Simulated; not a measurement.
The gradient vanishes at this geometry of SiH5.

```xyz
6

Si     0.0000     0.0000     0.0000
H      1.5871     0.0000     0.0000
H      0.4904     1.5094     0.0000
H     -1.2840     0.9328     0.0000
H     -1.2840    -0.9328     0.0000
H      0.4904    -1.5094     0.0000
```
Charge 0, spin multiplicity 2.

**Question.** A frequency calculation with frozen-core MP2/def2-TZVP, unrestricted follows. What does it show?

**Answer.** Saddle of order 5, 1644i, 1644i, 789i, 789i cm⁻¹. Vibrational wavenumbers (cm⁻¹): 1644i, 1644i, 789i, 789i, 502i, 714, 714, 1352, 1352, 1722, 1722, 1824. The lowest imaginary mode moves mainly H4, H5, H6, H3. Stepping along it and relaxing lowers the energy by 136.9 kcal/mol: it ends as separated H4Si + H (closest contact H2···H3 4.3 Å), SMILES [H].[SiH4], and the point group is then C2v (very flat minimum (lowest mode 10i cm⁻¹; its symmetry is not resolved)). At the final point <S²> of the reference = 0.75. At the first point: <S²> of the reference determinant is 1.88 against 0.75 for a pure state, so the energy is that of a mixture of spin states. At the end point: Which piece holds the spin is not read from the run. At the end point: Distances between the pieces and their soft modes are only loosely converged.
